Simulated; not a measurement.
`BNCS` + `[Cl][GeH3]` → `[BH2][GeH2][Cl]` + `NCS`  (formal exchange of groups at a B–N bond)

Calculated with an electronic-structure code (gas phase, PBE0-D4/def2-TZVP geometries, no zero-point term in ΔE). CBS: MP2 limit from def2 TZ/QZ plus the TZ coupled-cluster correction, frozen cores. DFT in def2-TZVPP. For Ge outer-core shells are correlated without core-valence functions, which leaves a few kJ/mol of doubt a bond. Scalar relativity is left out up to krypton. Each species was taken in one conformer, which may not be the lowest.

`BNCS`:

Cartesian coordinates in Å:
```
B -1.717 -0.112 0.117
N -0.380 -0.085 0.486
C 0.742 -0.288 -0.385
S 1.783 1.179 -0.661
H -1.993 -0.340 -1.026
H -2.549 0.085 0.953
H -0.126 0.128 1.438
H 0.367 -0.563 -1.371
H 1.385 -1.095 -0.030
H 2.488 1.090 0.479
```

`[Cl][GeH3]`:

Z-matrix (Å, degrees):
```
Ge
Cl 1 2.155
H 1 1.532 2 107.1
H 1 1.532 2 107.1 3 -120.0
H 1 1.532 2 107.1 3 120.0
```

`[BH2][GeH2][Cl]`:

Z-matrix (Å, degrees):
```
Ge
Cl 1 2.168
B 1 2.053 2 111.0
H 1 1.539 2 105.7 3 122.5
H 1 1.539 2 105.7 3 -122.5
H 3 1.191 1 121.6 2 -0.2
H 3 1.195 1 118.7 2 179.8
```

`NCS`:

```xyz
8

N    -0.547    0.456   -0.888
C     0.377    0.266    0.206
S    -0.430   -0.362    1.700
H    -0.074    0.877   -1.680
H    -0.935   -0.428   -1.192
H     0.779    1.239    0.497
H     1.231   -0.389   -0.003
H    -0.401   -1.660    1.360
```

| level | ΔE (eV) |
| --- | --- |
| r2SCANh | 1.78 |
| HF/def2-TZVPP | 1.69 |

Q: What does CCSD(T)/CBS give? (An estimate is asked.)

A: The calculation gave: +1.71 eV. The listed levels differ from it by 0.07, -0.02 eV.

Largest T1 diagnostic among the species: 0.013.

Leaving LDA and LC-ωPBE aside and taking each functional with its dispersion term where it has one, the values, not all of them listed here, spread over 0.10 eV, from ωB97X-V to CAM-B3LYP-D4. LDA lies +0.17 eV from PBE without D4. At CCSD(T), def2-SVP lies +0.30 eV from the extrapolated value and def2-TZVPP +0.04 eV.

CCSD(T)/CBS has its own doubt, a few kJ/mol and more with outer-core shells, so smaller differences from it don't rank the levels.

Wall-clock times of runs on species here (5 to 10 atoms): CCSD(T)/def2-SVP single point (4 runs), 0.7 to 4.5 s each; LC-wPBE/def2-TZVPP single point (3 runs), 1.6 to 3.1 s each; CAM-B3LYP-D4/def2-TZVPP single point (4 runs), 1.4 to 4.4 s each; wB97X-V/def2-TZVPP single point (4 runs), 2.8 to 10 s each; PBE0-D4/def2-TZVP relaxation (4 runs), 4.6 to 46 s each; PBE0-D4/def2-TZVP vibrational analysis (4 runs), 14 s to 2.9 min each. They ran on 2 threads of various Arm Neoverse and Intel Xeon processors (where recorded). Some hosts were shared, so the times are rough. The program was a development build.
